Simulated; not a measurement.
Values are calculated unless marked as measured or tabulated.
Au3+, 76 electrons, occupied as [Xe] 4f14 5d7.75 5f0.25 (fractional occupations, a model configuration).

Code: a radial shooting solver on a logarithmic mesh with Libxc functionals. Model: Dirac Kohn-Sham, RPBE, spin-unpolarised, spherical densities, finite nucleus; open shells are shared between the two j in proportion to 2j + 1; Fermi nuclear charge, rms radius 5.4371 fm.

Energy parts (hartree):
part                       energy
total                 -19041.6933
kinetic                21861.2908
electron-nucleus      -47843.0397
Hartree                 7304.7642
exchange-correlation    -364.7086

Orbitals (lengths in bohr, moments of r in powers of bohr):
orbital      occ.  eigenvalue (hartree)      <r>       <r^4>   <1/r>
1s1/2           2             -2963.871  0.01687   4.251e-07   95.69
2s1/2           2             -523.7345  0.07047  0.00006191   23.52
2p1/2           2             -502.4055  0.05798  0.00003678   23.49
2p3/2           4             -434.9582  0.06653  0.00005699   19.14
3s1/2           2             -124.6901   0.1833    0.002251   8.635
3p1/2           2             -115.0712   0.1736    0.001963   8.549
3p3/2           4             -100.1869   0.1892    0.002710   7.416
3d3/2           4             -84.17734   0.1648    0.001798   7.314
3d5/2           6             -80.97798   0.1696    0.001982   7.055
4s1/2           2             -28.17460   0.4069     0.05062   3.653
4p1/2           2             -24.06566   0.4094     0.05405   3.543
4p3/2           4             -20.49719   0.4433     0.07397   3.151
4d3/2           4             -13.76507   0.4518     0.08859   2.948
4d5/2           6             -13.10029   0.4630     0.09745   2.857
5s1/2           2              -5.37162   0.9246       1.329   1.482
4f5/2           6              -4.46807   0.4947      0.1801   2.482
4f7/2           8              -4.32787   0.5017      0.1908   2.446
5p1/2           2              -4.03244   0.9961       1.866   1.358
5p3/2           4              -3.41590    1.088       2.671   1.217
5d3/2         3.1              -1.59250    1.397       8.488  0.9327
5d5/2        4.65              -1.52328    1.440       9.612  0.9018
6s1/2           0              -1.25574    2.277       48.78  0.5650
6p1/2           0              -0.95846    2.649       90.41  0.4801
6p3/2           0              -0.88036    2.868       122.1  0.4396
6d3/2           0              -0.53913    3.993       458.6  0.3168
6d5/2           0              -0.53064    4.061       489.4  0.3122
5f5/2    0.107143              -0.40538    4.098       600.2  0.2937
5f7/2    0.142857              -0.40467    4.114       607.0  0.2922

The highest occupied level is 5f7/2 at -11.012 eV. The configuration is held as typed, so some empty levels lie below it. Summed over all electrons, <r^2> = 41.47 bohr^2, which gives a Langevin (diamagnetic) susceptibility term of -32.8 x 10^-6 cm^3/mol. The density falls to 0.001 e/bohr^3 at r = 3.44 bohr. The electron density at the nucleus is 2.145e+06 e/bohr^3.

Timing: the calculation behind this took 0.27 s on one thread (processor not recorded).
